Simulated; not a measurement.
Molecule: BNH$_{6}$, charge 0, multiplicity 3. SMILES of the parent species: [BH3-][NH3+]
Geometry from a B3LYP-D3(BJ)/def2-TZVP optimisation:
```
B
H 1 1.1763
N 1 1.5349 2 123.86
H 3 1.0587 1 110.73 2 -59.02
H 3 1.0587 4 106.61 1 -120.53
H 3 1.0636 4 107.92 5 -115.71
H 1 1.2720 2 116.20 3 -149.92
H 7 1.1440 1 63.28 2 -104.34
```
Charge 0, spin multiplicity 3.

Dipole moments at this geometry, in debye (magnitudes).

```json
[
 {"level": "SVWN5/def2-TZVPD", "program": "unnamed code", "dipole (D)": "1.57"},
 {"level": "BLYP/def2-TZVPD", "program": "unnamed code", "dipole (D)": "1.70"},
 {"level": "HSE06/def2-TZVPD", "program": "unnamed code", "dipole (D)": "1.73"},
 {"level": "LC-wPBE/def2-TZVPD", "program": "unnamed code", "dipole (D)": "?"},
 {"level": "CCSD(T)/aug-cc-pVDZ", "program": "unnamed code", "dipole (D)": "?"}
]
```

### Question
Complete the blanks.

### Answer

- LC-wPBE/def2-TZVPD, dipole (D): 2.26
- CCSD(T)/aug-cc-pVDZ, dipole (D): 3.02
